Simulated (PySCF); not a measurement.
Someone meant to run PySCF with MP2/3-21G on cyclobutene (C$_{4}$H$_{6}$), singlet, geometry from GFN2-xTB.

PySCF was given this input:
```python
from pyscf import gto, scf, mp

mol = gto.M(
    atom='''
C 
C  1 1.328868
C  1 1.503430 2 94.229577
C  2 1.503430 1 94.229578 3 0.000000
H  1 1.075055 2 134.558342 4 180.000000
H  2 1.075055 1 134.558341 5 -0.000001
H  3 1.089009 1 115.347845 5 64.410522
H  3 1.089009 7 109.190671 1 131.795483
H  4 1.089009 2 115.347844 6 64.410523
H  4 1.089009 9 109.190671 2 131.795483
''',
    basis='3-21g',
    verbose=4,
)

mf = scf.RHF(mol)
mf.max_cycle = 2
mf.kernel()

pt = mp.MP2(mf)
pt.kernel()
print('E(MP2) = %.10f' % pt.e_tot)
```

It wrote (shortened):

```
[INPUT] 10 H      1.898058557418  -0.887630142691   1.932933293885 AA    3.586810841908  -1.677377869595   3.652714542496 Bohr   0.0

nuclear repulsion = 114.177336967256
number of shells = 32
number of NR pGTOs = 78
number of NR cGTOs = 48
basis = 3-21g
ecp = {}

******** <class 'pyscf.scf.hf.RHF'> ********
method = RHF
initial guess = minao
damping factor = 0
level_shift factor = 0
DIIS = <class 'pyscf.scf.diis.CDIIS'>
diis_start_cycle = 1
diis_space = 8
diis_damp = 0
SCF conv_tol = 1e-09
SCF conv_tol_grad = None
SCF max_cycles = 2
direct_scf = True
direct_scf_tol = 1e-13
Set gradient conv threshold to 3.16228e-05
Initial guess from minao.
init E= -155.014316513309
  HOMO = -0.24481301014102  LUMO = 0.0754177324603198  gap/eV = 8.71392
cycle= 1 E= -153.994924850771  delta_E= 1.02  |g|= 0.288  |ddm|= 3.06
  HOMO = -0.368231912266995  LUMO = 0.169293292500723  gap/eV = 14.62681
cycle= 2 E= -154.025776252305  delta_E= -0.0309  |g|= 0.0847  |ddm|= 0.51
SCF not converged.
SCF energy = -154.025776252305

******** <class 'pyscf.mp.mp2.RMP2'> ********
nocc = 15, nmo = 48
Init E(MP2) = -0.364862269075019
cycle = 1  E_corr(MP2) = -0.36258884895603  dE = 0.00227342012  norm(t2) = 0.0031398
cycle = 2  E_corr(MP2) = -0.362619561028906  dE = -3.07120729e-05  norm(t2) = 4.50893e-05
cycle = 3  E_corr(MP2) = -0.362619237802543  dE = 3.23226363e-07  norm(t2) = 7.85777e-07
cycle = 4  E_corr(MP2) = -0.362619238418515  dE = -6.15972384e-10  norm(t2) = 8.76368e-09
E(RMP2) = -154.388395490723  E_corr = -0.362619238418515
E(SCS-RMP2) = -154.390666880049  E_corr = -0.364890627744242
E_corr(same-spin) = -0.0810605288745877
E_corr(oppo-spin) = -0.281558709543928
E(MP2) = -154.3883954907
```

Task: Why isn't this the intended calculation, and what should change?

Result: max_cycle is too small for the SCF. The run doesn't converge: `SCF not converged.`. Mend: leave the default of 50.
```diff
 mf = scf.RHF(mol)
-mf.max_cycle = 2
 mf.kernel()
```
The mended run converges to -154.38834 Eh.
